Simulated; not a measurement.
# Ligand exchange through a proton shuttle

Start structure (Si2H10O2, singlet), relaxed at PBE0-D4/def2-TZVP:

```
14
angstrom
Si -0.7566 -0.6637 1.2509
H 0.3490 0.2828 1.5852
H -0.1576 -1.9951 0.9724
H -1.5662 -0.7929 2.4972
Si -2.0425 0.1470 -0.5286
H 1.5270 0.0640 -1.0072
O 0.7484 -0.3613 -1.4054
H 2.2641 0.8557 0.9401
O 2.7506 0.8932 0.1101
H -3.4362 0.3859 -0.0499
H -1.5126 1.4428 -1.0213
H -2.1142 -0.8408 -1.6339
H 1.0306 -1.2428 -1.6570
H 2.9163 1.8251 -0.0526
```

The step: Si₂H₆ ([SiH3][SiH3]) + H₂O + H₂O → Si₂H₆O ([OH][SiH2][SiH3]) + H₂O + H₂; bonds formed: Si1–O7, H2–H8, H6–O9; bonds broken: Si1–H2, H6–O7, H8–O9. Computed with an electronic-structure code (basis: def2-TZVPP and def2-QZVPP); correlated methods freeze the cores. Extrapolation: Hartree–Fock as exp(−7.88 √X), correlation as X^−2.97. Energies below are by CCSD(T) at an estimated basis limit (MP2 extrapolated from triple and quadruple zeta, plus CCSD(T) − MP2 in triple zeta).

(1) What are the electronic barrier and the energy of the step, from the start structure to the end structure? (Judge from chemistry; the value comes from the calculation.)

T1 diagnostic: at most 0.013.

## Answers

(1) Computed: Barrier 155.4 kJ/mol; step energy -44.8 kJ/mol (downhill); reverse barrier, their difference, 200.3 kJ/mol. Barrier and step energy count from the start structure, the reverse barrier from the end structure.

The saddle point: One imaginary mode of 1178i cm⁻¹.
```tsv
pair	start (Å)	saddle (Å)	end (Å)
Si1–O7	3.07	1.79	1.67
H2–H8	2.10	1.16	0.75
H6–O9	1.85	1.17	0.97
Si1–H2	1.49	1.73	3.84
H6–O7	0.97	1.23	1.89
H8–O9	0.96	1.11	2.59
```

Zero-point energy (harmonic, PBE0-D4): ZPE is 256.3 kJ/mol at the start and 246.8 kJ/mol at the saddle, so the barrier goes from 155.4 to 146.0 kJ/mol.

Labels in which every atom is bracketed show which atoms are joined, not bond orders.

For scale, one of the runs: CCSD(T)/def2-TZVPP, 286 basis functions, launched by `dft run in.yaml --threads 8 --pin off --events-out ev --progress --plain --max-ram 19148MiB`. Time: 120 s of wall clock on 8 CPU threads of an Arm Neoverse V2; the host was shared. Peak host memory: 8.4 GiB.
